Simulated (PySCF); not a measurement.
Job file and geometry (Å, from GFN2-xTB) of an NMR shielding run on SMILES FC(F)(F)[B@@H-]1[NH2+][BH2-][N@H+]1C1CC1, C$_{4}$H$_{11}$B$_{2}$F$_{3}$N$_{2}$, PySCF, GIAO PBE0/pcSseg-1 NMR shielding, non-relativistic, gas phase; density fitting, a coarse starting grid and PySCF grid level 2 are the driver's defaults:

```
{"job": {"kind": "nmr", "xc": "PBE0", "basis": "pcSseg-1"}, "charge": 0, "multiplicity": 1}
F     -1.364152     2.333739     0.611304
C     -1.967727     1.122616     0.671792
F     -3.276815     1.349174     0.412637
F     -1.930252     0.784545     1.995441
B     -1.280127    -0.009707    -0.292076
N     -1.748042    -1.445886     0.123199
B     -0.203517    -1.817558     0.318037
N      0.205621    -0.275788     0.149488
C      1.286938     0.080647    -0.739147
C      1.845445     1.469797    -0.705915
C      2.656302     0.317704    -0.183450
H     -1.408583     0.238400    -1.437373
H     -2.279293    -1.482030     0.986318
H     -2.250421    -1.980276    -0.574324
H      0.195999    -2.459196    -0.589963
H      0.036981    -2.242606     1.394684
H      0.402990     0.139745     1.055100
H      1.197884    -0.417006    -1.695101
H      1.426986     2.166366     0.004235
H      2.140179     1.928790    -1.636015
H      2.794466     0.233815     0.883976
H      3.508726    -0.015902    -0.753697
```

Problem. What does the program print?

Solution. 
```
coarse grid: 18720 points
cycle   1  E = -616.9183007452  dE =  1.669e+00  |g| = 8.840e-01  |ddm| = 4.047e+00
cycle   2  E = -616.8241489406  dE =  9.415e-02  |g| = 1.231e+00  |ddm| = 1.155e+00
cycle   3  E = -617.0616174942  dE = -2.375e-01  |g| = 8.174e-02  |ddm| = 6.302e-01
cycle   4  E = -617.0629137952  dE = -1.296e-03  |g| = 3.465e-02  |ddm| = 9.794e-02
cycle   5  E = -617.0631834730  dE = -2.697e-04  |g| = 6.375e-03  |ddm| = 3.411e-02
cycle   6  E = -617.0631914353  dE = -7.962e-06  |g| = 2.732e-03  |ddm| = 7.509e-03
final grid: 183136 points
cycle   7  E = -617.1367475996  dE = -9.807e-05  |g| = 1.252e-02  |ddm| = 4.791e-02
cycle   8  E = -617.1367274925  dE =  2.011e-05  |g| = 1.642e-02  |ddm| = 2.259e-02
cycle   9  E = -617.1367824642  dE = -5.497e-05  |g| = 1.220e-03  |ddm| = 1.236e-02
cycle  10  E = -617.1367827391  dE = -2.750e-07  |g| = 3.582e-04  |ddm| = 1.049e-03
cycle  11  E = -617.1367827623  dE = -2.318e-08  |g| = 1.042e-04  |ddm| = 3.055e-04
cycle  12  E = -617.1367827645  dE = -2.182e-09  |g| = 2.582e-05  |ddm| = 9.003e-05
cycle  13  E = -617.1367827646  dE = -1.157e-10  |g| = 8.789e-06  |ddm| = 2.547e-05
converged SCF energy = -617.1367827646

GIAO shielding tensors (ppm)
atom      isotropic    diamagn.    paramagn.     s11        s22        s33       span
  0 F      263.351     476.372    -213.021    165.755    279.819    344.481    178.726
  1 C       44.021     250.985    -206.964     34.619     40.878     56.567     21.948
  2 F      261.398     471.752    -210.354    159.002    279.152    346.041    187.039
  3 F      268.845     476.703    -207.859    164.931    289.292    352.311    187.380
  4 B      114.012     187.322     -73.311    102.030    113.327    126.679     24.649
  5 N      246.708     319.854     -73.146    231.365    238.297    270.463     39.098
  6 B      112.689     191.948     -79.259    100.734    105.865    131.469     30.735
  7 N      216.704     324.812    -108.108    181.064    210.005    259.043     77.978
  8 C      150.208     240.679     -90.471    116.027    125.456    209.140     93.114
  9 C      180.420     253.177     -72.757    148.046    176.603    216.610     68.563
 10 C      179.030     256.591     -77.561    147.110    175.984    213.997     66.888
 11 H       28.598      31.034      -2.436     26.920     28.319     30.555      3.635
 12 H       29.717      30.252      -0.535     23.611     26.791     38.749     15.138
 13 H       29.863      29.465       0.398     22.812     25.509     41.268     18.456
 14 H       28.491      31.478      -2.987     24.272     29.503     31.700      7.428
 15 H       28.435      31.311      -2.875     24.323     28.580     32.403      8.080
 16 H       30.873      37.220      -6.347     23.833     31.127     37.659     13.826
 17 H       29.407      31.036      -1.630     22.832     28.657     36.730     13.898
 18 H       31.216      32.154      -0.937     25.612     29.157     38.880     13.267
 19 H       31.126      30.296       0.830     25.471     26.347     41.560     16.089
 20 H       31.494      32.315      -0.821     25.949     29.443     39.091     13.142
 21 H       31.057      30.219       0.838     25.260     26.249     41.662     16.401
```

Size and cost of the density-fitted run: 242 basis functions, 100 s wall time on 1 thread of an Arm Neoverse N1, shared host.
